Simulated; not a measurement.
C₇H₅FeN₂O₂²⁺, that is [FeCp(CO)2(N2)]+ with one electron fewer, relaxed as a doublet with UKS PBE-D4/def2-SVP, starting from the PBE-D4/def2-SVP geometry of the charge +1 singlet. Force threshold 0.03 eV/Å.

Start:

Cartesian coordinates in Å:
```
Fe -0.105 0.531 0.179
C -0.404 -0.841 -1.407
C -0.969 -1.382 -0.204
C 0.058 -1.498 0.780
C 1.287 -1.029 0.183
C 1.000 -0.638 -1.166
H -0.938 -0.641 -2.344
H -2.029 -1.626 -0.049
H -0.063 -1.883 1.801
H 2.273 -0.998 0.664
H 1.731 -0.250 -1.888
C 0.437 1.965 -0.751
O 0.809 2.865 -1.362
C 0.560 1.149 1.728
O 1.013 1.520 2.718
N -1.809 1.192 0.474
N -2.851 1.565 0.645
```

| step | energy (eV) | largest force component (eV/Å) | SCF passes |
| --- | --- | --- | --- |
| 1 | -48747.4488 | 2.267 | 33 |
| 2 | -48747.6919 | 0.844 | 36 |
| 3 | -48747.7421 | 0.286 | 33 |
| 4 | -48747.7509 | 0.058 | 32 |
| 5 | -48747.7519 | 0.037 | 34 |
| 6 | -48747.7532 | 0.081 | 33 |
| 7 | -48747.7556 | 0.123 | 31 |
| 8 | -48747.7576 | 0.158 | 31 |
| 9 | -48747.7609 | 0.295 | 38 |
| 10 | -48747.7634 | 0.190 | 33 |
| 11 | -48747.7645 | 0.074 | 33 |
| 12 | -48747.7668 | 0.035 | 32 |
| 13 | -48747.7682 | 0.135 | 32 |
| 14 | -48747.7688 | 0.105 | 32 |
| 15 | -48747.7692 | 0.033 | 31 |
| 16 | -48747.7695 | 0.020 | 31 |

Force components are those of the run's own axes.

End:

```xyz
17

Fe   -0.171    0.525    0.154
C    -0.582   -1.012   -1.330
C    -0.895   -1.521   -0.025
C     0.294   -1.463    0.776
C     1.352   -0.908   -0.036
C     0.803   -0.636   -1.344
H    -1.287   -0.908   -2.171
H    -1.883   -1.877    0.312
H     0.388   -1.807    1.818
H     2.399   -0.757    0.274
H     1.356   -0.235   -2.209
C     0.824    1.986   -0.461
O     1.414    2.882   -0.839
C     0.285    1.055    1.890
O     0.546    1.388    2.946
N    -1.922    1.396    0.132
N    -2.922    1.891    0.115
```

By distances, no bond broke or formed. The bond that changes most is Fe1–N16, from 1.85 to 1.96 Å (atoms count from 1).

No frequencies were taken in this run, so the end may be a saddle point.

Hardware: 2 threads of AMD EPYC 7R13 on a shared host and a share (18 GiB) of an NVIDIA H100 80GB HBM3. Wall time 36 s, peak host memory 0.91 GiB.
